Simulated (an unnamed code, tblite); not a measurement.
Forces on In(CNMe)Cl3 (C2H3Cl3InN) at its r2SCAN-D4/def2-SVP geometry. Total charge 0; singlet.

In the def2 sets In takes a core potential; there is no spin–orbit coupling. The xTB rows come from tblite. Another isomer (singlet) lies 0.91 eV lower at PBE0-D4/def2-TZVP; other spin states weren't run for this one.

GFN1-xTB (tblite), largest force 0.94 eV/Å:

```xyz
10
positions Å, forces eV/Å
C    -0.137    0.078   -0.125    0.569   -0.364    0.524
C     1.581   -1.014    1.451    0.197   -0.125    0.182
Cl   -1.612    3.286   -0.712   -0.043   -0.302   -0.152
Cl   -3.598   -0.200   -1.037    0.250    0.208   -0.103
Cl   -0.644    0.681   -3.624   -0.184    0.079    0.276
In   -1.702    1.092   -1.562    0.101   -0.063    0.093
N     0.638   -0.416    0.587   -0.627    0.401   -0.578
H     1.688   -2.078    1.194   -0.052    0.290    0.044
H     1.235   -0.920    2.490    0.064   -0.009   -0.291
H     2.551   -0.509    1.339   -0.275   -0.115    0.006
```

GFN2-xTB (tblite), largest force 1.80 eV/Å:

```
C 1.198 -0.768 1.101
C -0.328 0.209 -0.300
Cl 0.014 -0.419 -0.126
Cl 0.375 0.215 -0.067
Cl -0.161 0.055 0.403
In -0.433 0.283 -0.397
N -0.315 0.204 -0.293
H -0.082 0.305 0.015
H 0.033 0.011 -0.315
H -0.301 -0.094 -0.021
```

PBE-D4/def2-TZVP (unnamed code), largest force 0.19 eV/Å:

```
C 0.027 -0.017 0.026
C 0.130 -0.083 0.120
Cl -0.004 -0.062 -0.026
Cl 0.054 0.038 -0.015
Cl -0.031 0.013 0.059
In -0.014 0.009 -0.013
N -0.121 0.077 -0.113
H -0.008 0.046 0.007
H 0.010 -0.002 -0.046
H -0.043 -0.018 0.001
```

Wall time with 10 atoms in the input: PBE-D4/def2-TZVP single point in the unnamed code, 3.7 s on 4 threads, on Arm Neoverse V2. The hosts were shared, and the unnamed code was a development build.
